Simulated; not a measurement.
Consider the ligand exchange at the Si–C bond: `NC#C[SiH3]` + `CC(F)S` → `CC(F)S[SiH3]` + `C#CN`.

Calculated with an electronic-structure code (gas phase, PBE0-D4/def2-TZVP geometries, no zero-point term in ΔE). CBS: MP2 limit from def2 TZ/QZ plus the TZ coupled-cluster correction, frozen cores. This one scheme is used for every species. DFT in def2-TZVPP. B3LYP here is the variant with VWN-RPA as its local correlation; programs differ in this. One conformer a species, not always the lowest.

`NC#C[SiH3]`:

Cartesian coordinates in Å:
```
N -2.332 -0.362 0.612
C -1.057 -0.161 0.273
C 0.086 0.041 -0.079
Si 1.789 0.337 -0.600
H -2.634 -1.322 0.663
H -2.690 0.212 1.360
H 2.515 -0.956 -0.693
H 2.476 1.206 0.391
H 1.847 1.005 -1.927
```

`CC(F)S`:

Cartesian coordinates in Å:
```
C -0.605 -0.316 -0.638
C 0.553 -0.278 0.323
F 1.716 -0.061 -0.394
S 0.377 0.930 1.646
H -1.529 -0.550 -0.110
H -0.717 0.650 -1.135
H -0.426 -1.078 -1.400
H 0.673 -1.234 0.842
H -0.044 1.938 0.865
```

`CC(F)S[SiH3]`:

Cartesian coordinates in Å:
```
C -0.457 0.395 1.515
C -1.054 0.600 0.150
F -1.716 -0.550 -0.232
S 0.142 1.101 -1.130
Si 1.243 -0.705 -1.436
H 0.292 -0.398 1.499
H -1.246 0.119 2.220
H 0.017 1.315 1.856
H -1.791 1.409 0.157
H 0.407 -1.774 -2.032
H 1.856 -1.210 -0.180
H 2.308 -0.301 -2.386
```

`C#CN`:

```xyz
6

C    -0.179   -1.380   -0.391
C    -0.099   -0.226   -0.064
N    -0.076    1.067    0.301
H    -0.245   -2.401   -0.679
H     0.295    1.243    1.223
H     0.303    1.698   -0.389
```

| level | ΔE (kcal/mol) | difference from CCSD(T)/CBS |
| --- | --- | --- |
| r2SCAN-D4 | -0.6 | 0.9 |
| B3LYP-D4 | -1.0 | 0.5 |
| B2PLYP | 0.1 | 1.6 |
| PBE | -0.3 | 1.2 |
| MP2/def2-TZVPP | -0.9 | 0.6 |
| CCSD/def2-TZVPP | -0.5 | 1.0 |
| CCSD(T)/def2-TZVPP | -0.7 | 0.8 |
| MP2/def2-QZVPP | -1.3 | 0.2 |
| HF/CBS(def2) | 0.8 | 2.3 |
| MP2/CBS(def2) | -1.7 | -0.2 |
| CCSD(T)/CBS | -1.5 | 0 |

Largest T1 diagnostic among the species: 0.013.

The D4 term adds −1.7 kcal/mol with B3LYP and −0.9 kcal/mol with PBE0; it sums over pairs of atoms, weighted by their polarisabilities, and B3LYP, whose exchange is more repulsive, gets the larger term. In def2-TZVPP, CCSD(T) changes the Hartree–Fock value by −1.4 kcal/mol (the triples alone add −0.2 kcal/mol) and MP2 changes it by −1.6 kcal/mol.

CCSD(T)/CBS has its own doubt, a few kJ/mol and more with outer-core shells, so smaller differences from it don't rank the levels.

Wall-clock times of runs on species here (6 to 12 atoms): PBE0-D4/def2-TZVPP single point (4 runs), 0.6 to 7 s each on 2 to 4 threads; B3LYP-D4/def2-TZVPP single point (4 runs), 0.75 to 9 s each on 2 to 4 threads; PBE0-D4/def2-TZVP relaxation (4 runs), 4.1 to 74 s each on 2 to 4 threads; MP2/def2-QZVPP single point (3 runs), 19 to 46 s each on 2 to 4 threads; PBE0-D4/def2-TZVP vibrational analysis (3 runs), 15 s to 4.3 min each on 2 threads; CCSD(T)/def2-QZVPP single point, 2.9 min on 2 threads. They ran on Arm Neoverse V1 or Intel Xeon at 2.5 GHz (where recorded). Some hosts were shared, and the program was a development build.
